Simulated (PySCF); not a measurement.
## Structure and vertical S1–T1 gap

Theory: TDA CAM-B3LYP/def2-TZVP excited states, vertical, gas phase (PySCF). Geometry: PBE0-D3(BJ)/def2-SVP.

Each molecule in one low-energy conformer.

Scalar relativity is left out, which matters for the atoms heavier than Zn.

**Question.** How does the vertical S1–T1 gap change along this series?
- Oc1ccc(O)cc1 (H on C replaced by OH)
- Oc1ccc(Br)cc1 (H on C replaced by Br)
- COc1ccc(O)cc1 (H on C replaced by OCH3)
- Oc1ccc(F)cc1 (H on C replaced by F)
- N#Cc1ccc(O)cc1 (H on C replaced by CN)
- Cc1ccc(O)cc1 (H on C replaced by CH3)

**Answer.** 
```tsv
molecule	S1 (eV)	S1 from	f(S1)	T1 (eV)	T1 from	S1 − T1 (eV)	S0–T1 spin-orbit coupling (cm⁻¹)	S1–T1 spin-orbit coupling (cm⁻¹)
Oc1ccc(O)cc1	4.89	HOMO→LUMO	0.086	3.64	HOMO→LUMO	1.25	0.00	0.00
Oc1ccc(Br)cc1	5.05	HOMO→LUMO	0.036	3.90	HOMO→LUMO+1	1.15	0.46	0.33
COc1ccc(O)cc1	4.91	HOMO→LUMO	0.082	3.69	HOMO→LUMO	1.22	0.01	0.00
Oc1ccc(F)cc1	5.12	HOMO→LUMO	0.069	3.92	HOMO→LUMO	1.20	0.01	0.00
N#Cc1ccc(O)cc1	5.14	HOMO→LUMO+1	0.014	3.66	HOMO→LUMO	1.48	0.01	0.02
Cc1ccc(O)cc1	5.13	HOMO→LUMO	0.043	3.96	HOMO→LUMO+1	1.17	0.06	0.07
```
The vertical S1–T1 gap is lowest for Oc1ccc(Br)cc1 and highest for N#Cc1ccc(O)cc1.

Cost: 6 timed runs behind this (inputs of 13 to 17 atoms) needed 53 to 87 s of wall time each (median 69 s), on one thread of various Arm Neoverse and Intel Xeon processors. The hosts were shared with other jobs.
